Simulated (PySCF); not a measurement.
A species of formula C6H10F2SSi has this rotational fingerprint, computed with PBE0/pcSseg-1 in PySCF (dipole) on a GFN2-xTB geometry, gas phase:

```
Rotational constants : A = 1303, B = 854.8, C = 650.7 MHz
Dipole components    : |μa| = 0.21 D, |μb| = 2.22 D, |μc| = 2.02 D
Inertial defect      : -202.43 u·Å²
κ                    : -0.37
```

Task: Which structure is it? (One computed conformer of each.)
A. `[F:1][CH:2]([F:3])[C@@H:4]1[CH2:5][C:6](=[S:7])[CH2:8][CH2:9][SiH2:10]1` with F1–C2–C4–C5 86°, C2–C4–C5–C6 -69°, C4–C5–C6–S7 110°, C5–C6–C8–C9 70°, C6–C8–C9–Si10 -55°
B. `[F:1][CH:2]([F:3])[C@H:4]1[CH2:5][CH2:6][C:7](=[S:8])[CH2:9][SiH2:10]1` with F1–C2–C4–C5 69°, C2–C4–C5–C6 179°, C4–C5–C6–C7 -66°, C5–C6–C7–S8 -99°, C6–C7–C9–Si10 -66°

Result: A. It is FC(F)[C@@H]1CC(=S)CC[SiH2]1, an asymmetric top, point group C1. The candidates at the same level (rigid rotor, commonest isotopes):

```
                     SMILES  A (MHz)  B (MHz)  C (MHz)  μa (D)  μb (D)  μc (D)  Δ (u·Å²)  point group                        rotor
FC(F)[C@@H]1CC(=S)CC[SiH2]1     1303    854.8    650.7    0.21    2.22    2.02   -202.43           C1               asymmetric top
 FC(F)[C@H]1CCC(=S)C[SiH2]1     1967    538.3    465.7    0.47    0.35    1.30   -110.39           C1  near-prolate asymmetric top
```

`FC(F)[C@H]1CCC(=S)C[SiH2]1` has A 51 % too high. No structure here is proved a minimum.

Timing: two timed runs behind this (PBE0/pcSseg-1 NMR shielding; inputs of 20 atoms) took 80 s of wall time each, on one thread of Intel Xeon. The hosts were shared with other jobs, which can slow a run.
